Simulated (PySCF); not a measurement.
# Two-component Hartree-Fock for Pu(80+) (plutonium, charge +80)

Start: [Ne] 3s2 3p2; 3p1/2 filled at m_j = -1/2, +1/2. Calculated with PySCF 2.14 in an even-tempered Gaussian basis (17 s from 33 bohr⁻², ratio 2.4; 15 p from 43 bohr⁻², ratio 2.4; 4 d from 140 bohr⁻², ratio 2.6; 4 f from 210 bohr⁻², ratio 2.6): generalised Hartree-Fock with the X2C-1e Hamiltonian and a Gaussian nucleus; one run each with spin-orbit coupling (SO) switched off, then screened by Boettger's factors.

```tsv
spinor shell	electrons	ε, spin-free (eV)	ε, screened SO (eV)	weight of nominal j (screened SO)	rms radius, screened SO (bohr)
1s1/2	2	-130382.8	-130260.0	1.000	0.0148
2s1/2	2	-30720.1	-30671.7	1.000	0.0591
2p1/2	2	-26710.5	-29932.4	1.000	0.0494
2p3/2	4	-26710.5	-25551.9	1.000	0.0588
3s1/2	2	-12351.7	-12333.8	1.000	0.143
3p1/2	2	-11239.0	-12081.9	1.000	0.135
```

```csv
quantity,spin-free,screened SO
E (hartree),-20790.68965,-20929.92263
M_J,0,0
⟨J²⟩,2.000,0.000
⟨L²⟩,2.000,1.385
⟨S²⟩,2.000,1.385
```

Breit and QED terms are absent; they matter most for the inner s and p1/2 levels.

Densities and radii are taken from the X2C orbitals without a picture-change correction, which distorts them close to the nucleus.

Without spin-orbit coupling the j labels of p, d and f shells carry no meaning; the spin-free column gives the mean over the occupied spinors of each nl shell.

Of two timed runs behind this, the shorter took 2.7 s of wall time and the longer 4.8 s, on one thread of Intel Xeon 6975P-C. The hosts were shared, so the times are rough. Work shared with other runs, such as the integrals, isn't counted.
